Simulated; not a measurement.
All-electron atom: Ne in [Ne]. All-electron calculation, non-relativistic Kohn-Sham, PBE, spin-polarised, spherical densities, point nucleus. Program: a radial shooting solver on a logarithmic mesh with Libxc functionals.

Unscreened Slater integrals over Kohn-Sham orbitals (eV). They are taken over the spin-up orbitals.

| integral | value |
|---|---|
| F0(2p,2p) | 26.119 |
| F2(2p,2p) | 11.423 |
| F0(2p,2s) | 26.774 |
| G1(2p,2s) | 16.038 |
| F0(2p,1s) | 38.559 |
| G1(2p,1s) | 4.1274 |
| F0(2s,2s) | 27.644 |
| F0(2s,1s) | 39.548 |
| G0(2s,1s) | 2.8430 |
| F0(1s,1s) | 162.03 |

Run time: the calculation behind this took 1 s of wall time on one thread (processor not recorded).
